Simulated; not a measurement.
The gradient vanishes at this geometry of [HfH3]+ (point group D3h).

```xyz
4

Hf     0.0001     0.0000     0.0000
H      1.8201     0.0000     0.0000
H     -0.9101     1.5760     0.0000
H     -0.9101    -1.5760     0.0000
```
Charge +1, spin multiplicity 1.

Task: Is this stationary point a minimum or a saddle point for Hartree-Fock/def2-TZVP with def2 ECPs, restricted as run? Give the evidence from the Hessian.

Result: First-order saddle, 432i cm⁻¹. Modes (cm⁻¹): 432i, 783, 783, 1871, 1871, 1920. The lowest imaginary mode moves mainly H2, H3, H4. Stepping along it and relaxing lowers the energy by 20.44 kJ/mol: the bonds are kept, in a shape that is pyramidal, angles summing to 320° (that point against this one: sorted bond angles differing by up to 13°), and the point group is then C3v (minimum). Spin–orbit coupling is left out, which matters for heavy atoms.
